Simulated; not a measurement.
A made-up structure of CH$_{5}$BOSi, closed shell:

```
atom    x (Å)    y (Å)    z (Å)
  O1  -0.6534   1.3073  -1.6017
  B2  -0.2501   0.4300  -0.6737
  C3  -0.4696  -0.8149   0.8173
 Si4   1.0390   0.1460   0.1234
  H5  -1.5907   1.2358  -1.8030
  H6   1.7531   1.1739   0.7942
  H7   1.9261  -0.7801  -0.4862
  H8  -0.3757  -1.8689   0.7551
  H9  -0.8808  -0.5058   1.7441
```

It is relaxed with PBE-D4/def2-SVP and then PBE0-D4/def2-TZVP. Atoms count as bonded within 1.22 times the sum of their covalent radii (H–H: 0.88 Å). The end point is not checked to be a true minimum.

(1) Does its bonding change? (Judge from chemistry; the calculation decides.)

## Answers

(1) The calculation gives: Yes. Formed: B2–C3; broken: none.

Where it ends: The first stage lowers the energy by 4.21 eV in 15 steps. It ends as CH₅BOSi ([OH][B]1[CH2][SiH2]1):
```
9
angstrom
O -1.0683 1.1204 -1.5551
B -0.2890 0.4209 -0.7217
C -0.4036 -0.4911 0.5252
Si 1.4022 0.0729 0.1728
H -2.0090 0.9661 -1.4088
H 2.0195 1.0635 1.0896
H 2.3211 -1.0470 -0.1431
H -0.4760 -1.5615 0.3141
H -0.9989 -0.2208 1.3967
```

Labels in which every atom is bracketed show which atoms are joined, not bond orders.

For scale, one of the runs: PBE0-D4/def2-TZVP relaxation, 160 basis functions, launched by `dft run in.yaml --threads 2 --pin off --events-out ev --progress --plain --max-ram 4352MiB`. Hardware: 2 CPU threads of an AMD EPYC 7571, shared host. Wall time about 110 s.
